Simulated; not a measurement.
Energy profile

The step: CH₄OSSi ([OH][C]([SiH3])[S]) + H₂O → CH₄OSSi ([O][C]([SiH3])[SH]) + H₂O; bonds formed: H1–O7, S5–H6; bonds broken: H1–O2, H6–O7 (atoms numbered as in the saddle structure below).

```
11
angstrom
H -0.6773 -1.5626 -0.8248
O -0.9469 -0.5418 0.0724
C 0.0779 0.1701 0.1873
Si -0.0350 1.6531 1.3914
S 1.5486 -0.0976 -0.6444
H 0.8261 -1.4219 -1.3536
O -0.0940 -2.1675 -1.5069
H -1.1530 2.5164 0.9345
H 1.2390 2.4083 1.4036
H -0.3396 1.1128 2.7396
H -0.4459 -2.0695 -2.3992
```

Electronic energies by CCSD(T) at an estimated basis limit (MP2 extrapolated from triple and quadruple zeta, plus CCSD(T) − MP2 in triple zeta), on PBE0-D4/def2-TZVP structures; CH6O2SSi, closed shell; no counterpoise correction. Computed with an electronic-structure code (basis: def2-TZVPP and def2-QZVPP); correlated methods freeze the cores. Extrapolation: Hartree–Fock as exp(−7.88 √X), correlation as X^−2.97.

Task: Give the profile in eV, counted from the separated reactants. (To be estimated.)

Result: Computed:
```csv
point,eV
"separated: CH4OSSi (linked as [OH][C]([SiH3])[S]; H1, O2, C3, Si4, S5, H8, H9, H10; singlet) + H2O (H6, O7, H11; singlet)",0.000
start structure,-0.415
saddle,0.244
end structure,-0.287
"separated: H2O (H1, O7, H11; singlet) + CH4OSSi (linked as [O][C]([SiH3])[SH]; O2, C3, Si4, S5, H6, H8, H9, H10; singlet)",0.015
```

The T1 diagnostic stays at or below 0.018.

For scale, one of the runs: CCSD(T)/def2-TZVPP, 261 basis functions, launched by `dft run in.yaml --threads 8 --pin off --events-out ev --progress --plain --max-ram 19148MiB`. Time: 89 s of wall clock on 8 CPU threads of an AMD EPYC 7R43; the host was shared. Peak host memory: 6.2 GiB.
